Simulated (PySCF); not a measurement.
These compounds are isomers of formula C$_{5}$H$_{9}$NOSi.

A. SMILES C#C[SiH2]OC/C=N\C
B. `N#C/C(OC)=C\[SiH2]C`
C. `C#C/C(=N\[SiH3])[C@@H](C)O`
D. `Cc1ccoc1N[SiH3]`

Spectrum 1. $^{1}$H NMR (400 MHz, computed): δ 7.02 (m, 1H), 6.44 (m, 1H), 4.86 (s, 3H), 2.96 (br s, 1H), 2.02 (s, 3H). $^{13}$C{$^{1}$H} NMR (computed): δ 157.5 (C), 136.0 (CH), 120.9 (CH), 95.3 (C), 11.0 (CH3).

Spectrum 2. $^{1}$H NMR (400 MHz, computed): δ 8.02 (t, 1H), 5.05 (d, 2H), 4.48 (d, 2H), 3.45 (s, 3H), 2.03 (t, 1H). $^{13}$C{$^{1}$H} NMR (computed): δ 173.9 (CH), 104.3 (CH), 87.0 (C), 64.0 (CH2), 39.9 (CH3).

Spectrum 3. $^{1}$H NMR (400 MHz, computed): δ 4.94 (t, 1H), 4.64 (m, 2H), 3.76 (s, 3H), 0.27 (t, 3H). $^{13}$C{$^{1}$H} NMR (computed): δ 151.3 (C), 119.4 (C), 110.4 (CH), 55.7 (CH3), -6.6 (CH3).

Spectrum 4. $^{1}$H NMR (400 MHz, computed): δ 5.09 (s, 3H), 4.52 (q, 1H), 3.92 (br s, 1H), 3.24 (s, 1H), 1.37 (d, 3H). $^{13}$C{$^{1}$H} NMR (computed): δ 176.5 (C), 96.2 (CH), 80.7 (C), 78.1 (CH), 26.0 (CH3).

Theory: GFN2-xTB structure, GIAO PBE0/pcSseg-1 shieldings, in PySCF (single conformer, fast rotation and ring inversion assumed for equivalent nuclei, isolated molecule, non-relativistic).

Chemical shifts δ = σref − σ; $^{1}$H and $^{13}$C vs TMS, all at this level. Where no couplings were computed, multiplicities follow the n + 1 count of equivalent neighbours, and m marks all less simple cases (inequivalent or close neighbours, rings, F or P nearby). Shifts are as computed. Against solution values, carbons near 30 ppm lie about +3 ppm off and those near 130 ppm about +5 ppm. Of 1309 compounds with measured shifts, 239 miss one by over three times the rms of a fit or turn the order of signals round; such compounds aren't used in these exercises. OH and NH positions are gas-phase values without hydrogen bonding to other molecules.

Q: Which spectrum belongs to which compound?

A: 1–D, 2–A, 3–B, 4–C.

- Spectrum 1 (D): 5 $^{13}$C signals; δC 157.5 is an aromatic carbon bearing nitrogen; δC 11.0 is a methyl carbon on an aromatic ring.
- Spectrum 2 (A): 5 $^{13}$C signals; δC 104.3 is a terminal alkyne carbon; δC 87.0 is an alkyne carbon.
- Spectrum 3 (B): 5 $^{13}$C signals; δC 151.3 is an alkene carbon bearing oxygen; δC 119.4 is a nitrile carbon.
- Spectrum 4 (C): 5 $^{13}$C signals; δC 96.2 is a terminal alkyne carbon; δC 80.7 is an alkyne carbon.

Timing: 4 timed runs behind this (PBE0/pcSseg-1 NMR shielding; inputs of 17 atoms) took 55 to 71 s of wall time each, on one thread of Arm Neoverse N1. The hosts were shared with other jobs.
